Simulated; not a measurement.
Results of a calculation; reference values are marked as such.
Br, configuration [Ar] 3d8 4s2 4p5 5p2 (not the ground configuration). Code: a radial shooting solver on a logarithmic mesh with Libxc functionals. Model: scalar-relativistic Kohn-Sham, exchange-only LDA, spin-polarised, spherical densities, finite nucleus; open shells are filled with parallel spins first; Fermi nuclear charge, rms radius 4.1629 fm.

Local quantities along the radius. ELF = 1/(1 + alpha^2) is the electron localisation function; alpha = (tau - tau_W)/tau_unif compares the Pauli kinetic energy density with that of the uniform gas (summed over spins); s = |grad rho|/(2 (3 pi^2)^(1/3) rho^(4/3)) is the reduced gradient. tau is taken from the large components.

r (bohr)	ELF	alpha	s
0.001668	1.000	0.01962	0.5571
0.001941	1.000	0.01970	0.5339
0.002242	1.000	0.01991	0.5157
0.00261	1.000	0.02029	0.5001
0.003039	1.000	0.02084	0.4878
0.003537	1.000	0.02161	0.4785
0.004085	0.999	0.02258	0.4724
0.004756	0.999	0.02390	0.4685
0.005537	0.999	0.02563	0.4673
0.006445	0.999	0.02787	0.4688
0.007503	0.999	0.03079	0.4730
0.008666	0.999	0.03441	0.4797
0.01009	0.998	0.03948	0.4898
0.01174	0.998	0.04639	0.5033
0.01367	0.997	0.05599	0.5208
0.01579	0.995	0.06884	0.5415
0.01838	0.992	0.08855	0.5680
0.0214	0.986	0.1184	0.5999
0.02491	0.974	0.1650	0.6370
0.029	0.946	0.2400	0.6779
0.03349	0.888	0.3545	0.7163
0.03899	0.769	0.5481	0.7469
0.04539	0.586	0.8406	0.7492
0.05285	0.408	1.206	0.6985
0.06103	0.313	1.482	0.5906
0.07105	0.308	1.498	0.4445
0.08271	0.398	1.230	0.3308
0.09629	0.554	0.8972	0.2906
0.1121	0.698	0.6573	0.3163
0.1295	0.775	0.5383	0.3797
0.1507	0.789	0.5164	0.4709
0.1755	0.721	0.6213	0.5716
0.2043	0.534	0.9334	0.6459
0.2359	0.322	1.450	0.6180
0.2746	0.239	1.786	0.4363
0.3197	0.333	1.414	0.2514
0.3722	0.555	0.8961	0.2175
0.4333	0.722	0.6213	0.2930
0.5004	0.777	0.5353	0.4084
0.5825	0.753	0.5720	0.5581
0.6781	0.626	0.7737	0.7275
0.7895	0.379	1.280	0.8595
0.9118	0.207	1.960	0.8108
1.061	0.220	1.883	0.5661
1.236	0.464	1.075	0.4371
1.439	0.739	0.5937	0.5100
1.675	0.829	0.4549	0.6937
1.934	0.800	0.4999	0.9427
2.252	0.613	0.7944	1.296
2.621	0.221	1.879	1.684
3.051	0.053	4.222	1.674
3.524	0.070	3.649	0.9517
4.103	0.291	1.560	0.4869
4.776	0.577	0.8566	0.5862
5.56	0.668	0.7045	0.8801
6.473	0.650	0.7335	1.288
7.475	0.561	0.8850	1.843
8.703	0.390	1.250	2.764
10.13	0.190	2.065	4.350
11.79	0.058	4.041	7.282
13.62	0.012	9.023	12.70
15.86	0.002	25.47	24.83

On this mesh the ELF has minima near r = 0.071, 0.27, 0.91, 3.1 bohr, which separate the shells, and maxima near 0.0017 (1.00), 0.15 (0.79), 0.50 (0.78), 1.7 (0.83), 5.6 (0.67).

The run behind this took 0.15 s (wall time) on one thread (processor not recorded).
